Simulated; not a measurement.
All-electron atom: Lr57+ in [Kr] 4d10 (the NIST ground configuration). All-electron calculation, Dirac Kohn-Sham, BLYP, spin-unpolarised, spherical densities, finite nucleus; Fermi nuclear charge, rms radius 5.95 fm (estimated from 0.836 A^(1/3) + 0.57 fm). Program: a radial shooting solver on a logarithmic mesh with Libxc functionals. Some entries of the table are withheld. Estimate them.

| orbital | occ. | eigenvalue (hartree) | <1/r> (bohr^-1) |
|---|---|---|---|
| 1s1/2 | 2 | -5743.858 | 152.6 |
| 2s1/2 | 2 | -1211.719 | 39.72 |
| 2p1/2 | 2 | -1178.788 | 39.88 |
| 2p3/2 | 4 | -927.7028 | 26.01 |
| 3s1/2 | 2 | -397.0452 | 14.33 |
| 3p1/2 | 2 | -381.7813 | 14.27 |
| 3p3/2 | 4 | -321.1989 | 10.60 |
| 3d3/2 | 4 | (1) | 10.47 |
| 3d5/2 | 6 | (2) | 9.831 |
| 4s1/2 | 2 | -176.9291 | 6.570 |
| 4p1/2 | 2 | -169.9082 | (3) |
| 4p3/2 | 4 | -150.3822 | (4) |
| 4d3/2 | 4 | -139.6973 | 5.092 |
| 4d5/2 | 6 | -136.0164 | 4.865 |

Answer. 
(1) 3d3/2 eigenvalue (hartree): -297.6738
(2) 3d5/2 eigenvalue (hartree): -286.2761
(3) 4p1/2 <1/r> (bohr^-1): 6.493
(4) 4p3/2 <1/r> (bohr^-1): 5.222

Run time: the run behind this took 0.1 s of wall time on one thread (processor not recorded).
